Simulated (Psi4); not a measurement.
CHCl2 (SMILES Cl[CH]Cl), doublet, geometry from GFN2-xTB.

Here is a job for Psi4.
```
memory 2 GB

molecule mol {
0 2
  C     0.142773   -0.008963    0.683594
  Cl   -0.047223    1.456210   -0.146080
  Cl   -0.053449   -1.451828   -0.182907
  H     0.854782   -0.020714    1.491206
}

set basis aug-cc-pvdz
set reference uks

energy('svwn')
print_variables()
```

Problem. What does this run give for the total energy, nuclear repulsion energy, dipole moment, <S^2>?

Solution. 
The total energy comes out as -956.5557 Eh and the nuclear repulsion energy is 126.7951 Eh. The dipole moment comes out as 0.85 D and the <S^2> is 0.752.

These values belong to the state on which the SCF converged, which isn't shown to be the lowest.
